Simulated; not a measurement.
Reactions of CH9B2NSi (`BN(B)[SiH2]C`).

Gas-phase electronic energies from the program, PBE0-D4/def2-TZVP geometries. CBS: MP2 limit from def2 TZ/QZ plus the TZ coupled-cluster correction, frozen cores. This one scheme is used for every species, atoms too. For atomizations the MP2-based limit and the directly extrapolated one differ by several kJ/mol either way, and by 10 to 25 for some Ge, Se and Sn compounds, so smaller differences from it don't rank the levels. Functionals use def2-TZVPP. No spin–orbit coupling; open shells (•) take unrestricted orbitals. Spin–orbit coupling would lower the free atoms: a little for B, C, Si. Elements past krypton have def2 core potentials. Bonds to I, Te are less sure, by a few kJ/mol each and by 10 to 20 or more in all where they break to atoms, as the def2 sets lack core-valence functions. One conformer a species, not always the lowest. Close contacts that the SMILES don't draw, and that count in the energies: O···B 1.73 Å in `BC(=O)CO`.

```json
{"reaction": "`BN(B)[SiH2]C` + HI → `BI` + `BN[SiH2]C`", "ωB97X-V (kJ/mol)": "21", "MP2/CBS(def2) (kJ/mol)": "13", "CCSD(T)/CBS(def2) (kJ/mol)": "16"}
{"reaction": "`BN(B)[SiH2]C` + H₂ → `C[SiH3]` + `BNB`", "ωB97X-V (kJ/mol)": "7", "MP2/CBS(def2) (kJ/mol)": "22", "CCSD(T)/CBS(def2) (kJ/mol)": "14"}
{"reaction": "`BN(B)[SiH2]C` + `CNCN` → `BN(C)CN` + `BN[SiH2]C`", "ωB97X-V (kJ/mol)": "-65", "MP2/CBS(def2) (kJ/mol)": "-65", "CCSD(T)/CBS(def2) (kJ/mol)": "-65"}
{"reaction": "`BN(B)[SiH2]C` + `OB(O)[TeH]` → `C[SiH2][Te]B(O)O` + `BNB`", "ωB97X-V (kJ/mol)": "-38", "MP2/CBS(def2) (kJ/mol)": "-47", "CCSD(T)/CBS(def2) (kJ/mol)": "-40"}
{"reaction": "`BN(B)[SiH2]C` + `[AlH2][SiH3]` → `[BH2][AlH][SiH3]` + `BN[SiH2]C`", "ωB97X-V (kJ/mol)": "116", "MP2/CBS(def2) (kJ/mol)": "127", "CCSD(T)/CBS(def2) (kJ/mol)": "117"}
{"reaction": "`BN(B)[SiH2]C` → `B[N]B`• + `C[SiH2]`•", "ωB97X-V (kJ/mol)": "418", "MP2/CBS(def2) (kJ/mol)": "468", "CCSD(T)/CBS(def2) (kJ/mol)": "433"}
{"reaction": "`BN(B)[SiH2]C` + `CC(N)O` → `BNC(C)O` + `BN[SiH2]C`", "ωB97X-V (kJ/mol)": "-63", "MP2/CBS(def2) (kJ/mol)": "-60", "CCSD(T)/CBS(def2) (kJ/mol)": "-62"}
{"reaction": "`BN(B)[SiH2]C` + `O=CCO` → `BC(=O)CO` + `BN[SiH2]C`", "ωB97X-V (kJ/mol)": "82", "MP2/CBS(def2) (kJ/mol)": "91", "CCSD(T)/CBS(def2) (kJ/mol)": "88"}
{"reaction": "`BN(B)[SiH2]C` → 2 B• + C• + 9 H• + N• + Si•", "ωB97X-V (kJ/mol)": "5125", "MP2/CBS(def2) (kJ/mol)": "5130", "CCSD(T)/CBS(def2) (kJ/mol)": "5087"}
{"reaction": "`BN(B)[SiH2]C` + `O[SiH2]S` → `BO[SiH2]S` + `BN[SiH2]C`", "ωB97X-V (kJ/mol)": "-44", "MP2/CBS(def2) (kJ/mol)": "-39", "CCSD(T)/CBS(def2) (kJ/mol)": "-42"}
```

Largest T1 diagnostic: 0.024, for `B[N]B`•.

Wall times of runs on species here (2 to 14 atoms): PBE0-D4/def2-TZVPP single point (21 runs), 0.05 to 5 s each on 2 to 4 threads, plus one NVIDIA H100 GPU for one of the runs; wB97X-V/def2-TZVPP single point (21 runs), 0.15 to 13 s each on 2 to 4 threads, plus one NVIDIA H100 GPU for one of the runs; PBE0-D4/def2-TZVP relaxation (21 runs), 0.15 to 58 s each on 2 to 4 threads, plus one NVIDIA H100 GPU for one of the runs; CCSD(T)/def2-TZVPP single point (21 runs), 0.1 s to 8.4 min each on 2 to 4 threads, plus one NVIDIA H100 GPU for 2 of the runs; PBE0-D4/def2-TZVP vibrational analysis (18 runs), 0.15 s to 3.8 min each on 2 to 4 threads. They ran on various AMD EPYC, Arm Neoverse and Intel Xeon processors (where recorded). Some hosts and some GPUs were shared, and the program was a development build.
